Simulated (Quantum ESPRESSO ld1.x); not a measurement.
Problem. Fr3+, configuration [Hg] 6p3 7p1 (not the ground configuration). All-electron calculation, Dirac Kohn-Sham, PW91, spin-unpolarised, spherical densities, point nucleus; open shells fill j = l - 1/2 first. Program: ld1.x of Quantum ESPRESSO 7.5. Some entries of the table are withheld. Estimate them.

| orbital | occ. | eigenvalue (hartree) | <1/r> (bohr^-1) | r(max) (bohr) |
|---|---|---|---|---|
| 1s1/2 | 2 | -3720.94 | 111.6 | 0.008939 |
| 2s1/2 | 2 | -680.977 | 27.89 | 0.05273 |
| 2p1/2 | 2 | -655.348 | 27.80 | 0.03815 |
| 2p3/2 | 4 | -548.372 | 21.37 | 0.04646 |
| 3s1/2 | 2 | -168.842 | 10.19 | 0.1485 |
| 3p1/2 | 2 | -157.245 | 10.09 | 0.1380 |
| 3p3/2 | 4 | -132.970 | 8.398 | 0.1546 |
| 3d3/2 | 4 | -114.283 | 8.301 | 0.1195 |
| 3d5/2 | 6 | -109.227 | 7.941 | 0.1239 |
| 4s1/2 | 2 | -41.7463 | 4.351 | 0.3320 |
| 4p1/2 | 2 | -36.6210 | 4.238 | 0.3287 |
| 4p3/2 | 4 | -30.4788 | 3.654 | 0.3617 |
| 4d3/2 | 4 | -22.2240 | 3.467 | 0.3508 |
| 4d5/2 | 6 | -21.0819 | 3.341 | 0.3606 |
| 4f5/2 | 6 | -10.2906 | (1) | 0.3121 |
| 4f7/2 | 8 | -10.0104 | (2) | 0.3165 |
| 5s1/2 | 2 | -9.30701 | 1.876 | 0.7046 |
| 5p1/2 | 2 | -7.42592 | 1.760 | 0.7309 |
| 5p3/2 | 4 | -6.10672 | 1.547 | 0.8040 |
| 5d3/2 | 4 | -3.39471 | 1.306 | 0.8923 |
| 5d5/2 | 6 | -3.21031 | 1.261 | 0.9182 |
| 6s1/2 | 2 | -2.14158 | 0.7765 | 1.554 |
| 6p1/2 | 2 | -1.62966 | (3) | 1.715 |
| 6p3/2 | 1 | -1.41554 | (4) | 1.898 |
| 7p1/2 | 1 | -0.63151 | 0.3100 | 3.943 |
| 7p3/2 | 0 | -0.58216 | 0.2879 | 4.252 |

Solution. 
(1) 4f5/2 <1/r> (bohr^-1): 3.044
(2) 4f7/2 <1/r> (bohr^-1): 2.996
(3) 6p1/2 <1/r> (bohr^-1): 0.6863
(4) 6p3/2 <1/r> (bohr^-1): 0.6120

Timing: the run behind this needed 0.92 s (wall time) on one thread (processor not recorded).
